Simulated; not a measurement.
**Nudged elastic band run: CH7BFN**

Input:

```yaml
crystal:
  periodic: [false, false, false]
  atoms:
    - { symbol: B, position_ang: [0.076355, -0.283659, 0.214674] }
    - { symbol: "N", position_ang: [0.075437, -0.108794, 1.621417] }
    - { symbol: H, position_ang: [-0.721664, -0.349302, 2.197594] }
    - { symbol: H, position_ang: [0.933817, -0.012804, 2.152698] }
    - { symbol: C, position_ang: [1.386331, -0.102779, -0.629134] }
    - { symbol: H, position_ang: [1.573487, -0.992747, -1.245254] }
    - { symbol: H, position_ang: [1.25876, 0.731311, -1.331982] }
    - { symbol: H, position_ang: [2.287552, 0.09505, -0.034892] }
    - { symbol: H, position_ang: [-0.976091, -0.556004, -0.285784] }
    - { symbol: F, position_ang: [-0.453055, 2.47632, 0.626894] }
    - { symbol: H, position_ang: [-0.311828, 1.701708, 1.156668] }
basis:
  gaussian: { orbitals: "6-31G*" }
hamiltonian:
  xc: b3lyp
  dispersion: d4
neb:
  order_check: false
  images: 7
  f_tol: 0.05
  max_iterations: 60
  final_atoms:
    - { symbol: B, position_ang: [-0.00556796, 0.61280746, 0.00987262] }
    - { symbol: "N", position_ang: [-0.02693677, 0.16726092, 1.65819078] }
    - { symbol: H, position_ang: [-0.14086423, -0.83821124, 1.78621625] }
    - { symbol: H, position_ang: [0.8382741, 0.45551337, 2.11937639] }
    - { symbol: C, position_ang: [1.32623935, -0.03348876, -0.60886764] }
    - { symbol: H, position_ang: [1.3441429, -1.13206433, -0.55294125] }
    - { symbol: H, position_ang: [1.40640721, 0.22184995, -1.67325052] }
    - { symbol: H, position_ang: [2.24651321, 0.33788658, -0.13045548] }
    - { symbol: H, position_ang: [-1.06219336, 0.15555426, -0.39019681] }
    - { symbol: F, position_ang: [0.00388299, 2.00951209, 0.10060693] }
    - { symbol: H, position_ang: [-0.80079642, 0.64167972, 2.12434773] }
  initial_path:
    images:
      - { positions_ang: [[0.076355, -0.283659, 0.214674], [0.075437, -0.108794, 1.621417], [-0.721664, -0.349302, 2.197594], [0.933817, -0.012804, 2.152698], [1.386331, -0.102779, -0.629134], [1.573487, -0.992747, -1.245254], [1.25876, 0.731311, -1.331982], [2.287552, 0.09505, -0.034892], [-0.976091, -0.556004, -0.285784], [-0.453055, 2.47632, 0.626894], [-0.311828, 1.701708, 1.156668]] }
      - { positions_ang: [[0.05658978, -0.21061773, 0.16056843], [0.05484852, -0.08094135, 1.69062223], [-0.76354449, -0.32615253, 2.25456613], [0.91861344, 0.05505989, 2.22226991], [1.38587265, -0.07970493, -0.6715351], [1.60467319, -1.00984309, -1.17681576], [1.25858202, 0.67413287, -1.44269534], [2.25592037, 0.19973536, -0.07706598], [-0.99000851, -0.41042374, -0.36408254], [-0.3854943, 2.24068289, 0.59851654], [-0.26695166, 1.54637236, 1.2485505]] }
      - { positions_ang: [[0.03682456, -0.13757647, 0.10646285], [0.03426003, -0.05308871, 1.75982746], [-0.80542497, -0.30300305, 2.31153825], [0.90340987, 0.12292379, 2.29184181], [1.38541431, -0.05663086, -0.71393621], [1.63585938, -1.02693919, -1.10837752], [1.25840404, 0.61695473, -1.55340867], [2.22428873, 0.30442073, -0.11923997], [-1.00392602, -0.26484349, -0.44238108], [-0.31793361, 2.00504579, 0.57013909], [-0.22207532, 1.39103672, 1.34043299]] }
      - { positions_ang: [[0.01705934, -0.0645352, 0.05235728], [0.01367155, -0.02523606, 1.82903269], [-0.84730546, -0.27985358, 2.36851038], [0.88820631, 0.19078768, 2.36141372], [1.38495596, -0.03355679, -0.75633731], [1.66704557, -1.04403528, -1.03993929], [1.25822606, 0.5597766, -1.66412201], [2.1926571, 0.40910609, -0.16141395], [-1.01784352, -0.11926323, -0.52067962], [-0.25037291, 1.76940868, 0.54176163], [-0.17719898, 1.23570109, 1.43231549]] }
      - { positions_ang: [[-0.00270588, 0.00850607, -0.00174829], [-0.00691694, 0.00261659, 1.89823791], [-0.88918595, -0.25670411, 2.42548251], [0.87300275, 0.25865157, 2.43098563], [1.38449761, -0.01048272, -0.79873842], [1.69823176, -1.06113138, -0.97150105], [1.25804808, 0.50259847, -1.77483535], [2.16102546, 0.51379146, -0.20358793], [-1.03176103, 0.02631703, -0.59897816], [-0.18281221, 1.53377157, 0.51338417], [-0.13232264, 1.08036545, 1.52419798]] }
      - { positions_ang: [[-0.0034214, 0.15958141, 0.00115694], [-0.0119219, 0.04377767, 1.83822613], [-0.70210552, -0.40208089, 2.26566594], [0.86432058, 0.30786702, 2.35308332], [1.36993305, -0.01623423, -0.75127072], [1.60970954, -1.07886461, -0.8668611], [1.29513786, 0.43241134, -1.74943914], [2.1823974, 0.46981524, -0.18530482], [-1.03936912, 0.05862634, -0.54678282], [-0.13613841, 1.6527067, 0.41018986], [-0.29944109, 0.97069402, 1.67423542]] }
      - { positions_ang: [[-0.00413692, 0.31065676, 0.00406217], [-0.01692686, 0.08493875, 1.77821435], [-0.51502509, -0.54745767, 2.10584938], [0.85563842, 0.35708247, 2.27518101], [1.35536848, -0.02198574, -0.70380303], [1.52118733, -1.09659785, -0.76222115], [1.33222764, 0.36222421, -1.72404293], [2.20376934, 0.42583902, -0.16702171], [-1.0469772, 0.09093564, -0.49458749], [-0.08946461, 1.77164183, 0.30699555], [-0.46655953, 0.86102258, 1.82427285]] }
      - { positions_ang: [[-0.00485244, 0.46173211, 0.00696739], [-0.02193181, 0.12609984, 1.71820256], [-0.32794466, -0.69283446, 1.94603281], [0.84695626, 0.40629792, 2.1972787], [1.34080392, -0.02773725, -0.65633533], [1.43266511, -1.11433109, -0.6575812], [1.36931743, 0.29203708, -1.69864672], [2.22514127, 0.3818628, -0.1487386], [-1.05458528, 0.12324495, -0.44239215], [-0.04279081, 1.89057696, 0.20380124], [-0.63367798, 0.75135115, 1.97431029]] }
      - { positions_ang: [[-0.00556796, 0.61280746, 0.00987262], [-0.02693677, 0.16726092, 1.65819078], [-0.14086423, -0.83821124, 1.78621625], [0.8382741, 0.45551337, 2.11937639], [1.32623935, -0.03348876, -0.60886764], [1.3441429, -1.13206433, -0.55294125], [1.40640721, 0.22184995, -1.67325052], [2.24651321, 0.33788658, -0.13045548], [-1.06219336, 0.15555426, -0.39019681], [0.00388299, 2.00951209, 0.10060693], [-0.80079642, 0.64167972, 2.12434773]] }
```

Command:

```bash
$ dft run input.yaml --threads 1 --pin off --max-ram 2048MiB --backend cpu --events-out ev --progress --plain --runs-dir out
```

Output, in part (warnings, iteration lines, the closing report on the highest movable image, with atoms numbered from 0):

```
NEB end point (image 0): max|allowed force component| = 7.938e-3 eV/Å (the criterion of neb.relax_end_points is 1.000e-2)
NEB end point (image 8): max|allowed force component| = 8.723e-3 eV/Å (the criterion of neb.relax_end_points is 1.000e-2)
NEB iter   1: max|band force component| = 9.657e0 eV/Å  barrier→ = 2.2330 eV  barrier← = 3.2348 eV  Δτ_max = 0.2000 Å  (215 SCF iters)
NEB iter   2: max|band force component| = 2.765e0 eV/Å  barrier→ = 0.8402 eV  barrier← = 1.8420 eV  Δτ_max = 0.2000 Å  (188 SCF iters)
NEB iter   3: max|band force component| = 2.571e0 eV/Å  barrier→ = 0.4908 eV  barrier← = 1.4926 eV  Δτ_max = 0.1805 Å  (181 SCF iters)
NEB iter   4: max|band force component| = 7.422e-1 eV/Å  barrier→ = 0.4194 eV  barrier← = 1.4212 eV  Δτ_max = 0.1260 Å  (177 SCF iters)
NEB iter   5: max|band force component| = 5.166e-1 eV/Å  barrier→ = 0.3846 eV  barrier← = 1.3864 eV  Δτ_max = 0.0680 Å  (165 SCF iters)
NEB iter   6: max|band force component| = 2.558e-1 eV/Å  barrier→ = 0.3782 eV  barrier← = 1.3801 eV  CI = image 3  Δτ_max = 0.0427 Å  (164 SCF iters)
NEB iter   7: max|band force component| = 1.909e-1 eV/Å  barrier→ = 0.3775 eV  barrier← = 1.3793 eV  CI = image 3  Δτ_max = 0.0100 Å  (165 SCF iters)
NEB iter   8: max|band force component| = 6.733e-2 eV/Å  barrier→ = 0.3772 eV  barrier← = 1.3791 eV  CI = image 3  Δτ_max = 0.0088 Å  (148 SCF iters)
NEB iter   9: max|band force component| = 2.718e-2 eV/Å  barrier→ = 0.3772 eV  barrier← = 1.3790 eV  CI = image 3  Δτ_max = 0.0000 Å  (315 SCF iters)
Total energy: -6035.38300277 eV, -221.7962344223 hartree
Atom 0 at    -0.016276     0.126932     0.160774 Å, force     0.004069    -0.002301    -0.001315 eV/Å
Atom 1 at     0.045806     0.056464     1.680831 Å, force    -0.004285     0.003477     0.001072 eV/Å
Atom 2 at    -0.707709    -0.419900     2.165220 Å, force     0.002207    -0.002094    -0.000657 eV/Å
Atom 3 at     0.942149    -0.162950     2.105507 Å, force    -0.001615     0.000398     0.001000 eV/Å
Atom 4 at     1.341884     0.011567    -0.629917 Å, force     0.002839    -0.004575    -0.001010 eV/Å
Atom 5 at     1.590580    -1.049658    -0.777811 Å, force     0.000863     0.003118    -0.000130 eV/Å
Atom 6 at     1.279029     0.461770    -1.626558 Å, force    -0.001473     0.000263    -0.000589 eV/Å
Atom 7 at     2.189831     0.475797    -0.108025 Å, force    -0.002462     0.000429     0.000189 eV/Å
Atom 8 at    -1.056630    -0.230590    -0.306826 Å, force    -0.002711     0.001713    -0.000832 eV/Å
Atom 9 at    -0.296777     1.925655     0.417641 Å, force    -0.000705    -0.002884     0.000086 eV/Å
Atom 10 at    -0.182787     1.403214     1.362064 Å, force     0.003274     0.002456     0.002188 eV/Å
Dipole moment:     0.120896    -0.330815     0.535399 e Å
```

The forces met the threshold. A vibrational analysis at the climbing image gives one clearly imaginary mode, 655i cm⁻¹: a first-order saddle point. The orbitals stay closed-shell, which can raise the energy where a bond breaks towards radicals; this wasn't checked here.

Final band (atoms are numbered from 1 in the order of the input):

| image | path coordinate (Å) | energy (eV) | F10–H11 (Å) | B1–F10 (Å) | N2–H11 (Å) |
| --- | --- | --- | --- | --- | --- |
| 0 | 0.00 | 0.00 | 0.95 | 2.84 | 1.91 |
| 1 | 0.48 | 0.01 | 0.95 | 2.76 | 1.90 |
| 2 | 0.96 | 0.11 | 0.96 | 2.35 | 1.75 |
| 3 | 1.44 | 0.38 | 1.09 | 1.84 | 1.40 |
| 4 | 1.94 | -0.48 | 1.57 | 1.51 | 1.07 |
| 5 | 2.44 | -0.92 | 2.16 | 1.41 | 1.02 |
| 6 | 2.93 | -0.96 | 2.32 | 1.40 | 1.02 |
| 7 | 3.43 | -0.99 | 2.43 | 1.40 | 1.02 |
| 8 | 3.93 | -1.00 | 2.57 | 1.40 | 1.02 |

The run took 3 min on 1 thread of Arm Neoverse V2, on a shared host, peak memory 0.16 GiB.
